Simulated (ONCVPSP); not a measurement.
**An odd input for ONCVPSP 4.0.1 (berkelium)**

Command:

```bash
oncvpspr.x < Bk.dat > Bk.out
```

Input:

```
# ATOM AND REFERENCE CONFIGURATION
# atsym  z   nc   nv     iexc    psfile
  Bk 97.00   13    4  -001012      upf
#
#   n    l    f
    1    0    2.00
    2    0    2.00
    2    1    6.00
    3    0    2.00
    3    1    6.00
    3    2   10.00
    4    0    2.00
    4    1    6.00
    4    2   10.00
    4    3   14.00
    5    0    2.00
    5    1    6.00
    5    2   10.00
    5    3    9.00
    6    0    2.00
    6    1    6.00
    7    0    2.00
#
# PSEUDOPOTENTIAL AND OPTIMIZATION
# lmax
    3
#
#   l,   rc,      ep,       ncon, nbas, qcut
    0    2.30    0.00    4    8    6.00
    1    2.25    0.00    5    9    5.30
    2    2.50    0.03    4    8    3.90
    3    1.05    0.00    5    8   10.00
#
# LOCAL POTENTIAL
# lloc, lpopt,  rc(5),   dvloc0
    0    5    0.75    3.00
#
# VANDERBILT-KLEINMAN-BYLANDER PROJECTORs
# l, nproj, debl
    0    2    2.70
    1    2    2.60
    2    1    3.80
    3    2    2.00
#
# MODEL CORE CHARGE
# icmod, fcfact, rcfact
    2    0.20    0.95
#
# LOG DERIVATIVE ANALYSIS
# epsh1, epsh2, depsh
   -4.00    5.00    0.02
#
# OUTPUT GRID
# rlmax, drl
    6.00    0.01
#
# TEST CONFIGURATIONS
# ncnf
    4
# nvcnf
#   n    l    f
    4
    5    3    9.00
    6    0    2.00
    6    1    6.00
    7    0    1.00
#
    4
    5    3    9.00
    6    0    2.00
    6    1    6.00
    7    0    0.00
#
    4
    5    3    8.00
    6    0    2.00
    6    1    6.00
    7    0    0.00
#
    5
    5    3    9.00
    6    0    2.00
    6    1    6.00
    7    0    1.00
    6    2    1.00
#
```

This is an input that runs to its end, with one change: lloc set to 0. The unchanged file is no sound one. Note: ghosts flagged at negative energy: s at -742.7 eV, p3/2 at -393.2 eV, d5/2 at -199.2 eV, f7/2 at -20172.4 eV, p1/2 at -301.7 eV and 2 more; GHOST(+) flagged for s at 27.5 eV, p3/2 at 184.9 eV. A true bound ghost makes a file unfit for plane-wave use.

Problem. How does the run end?

Solution. The program refuses the input: "test_data: rc < rc(lloc) for l = 1. Not allowed.".

```
ONCVPSP  (Optimized Norm-Conservinng Vanderbilt PSeudopotential)
relativistic version 4.0.1

test_data: rc < rc(lloc) for l = 1.  Not allowed.
test_data: rc < rc(lloc) for l = 3.  Not allowed.
ERROR: test_data found   2 ERROR; stopping
```
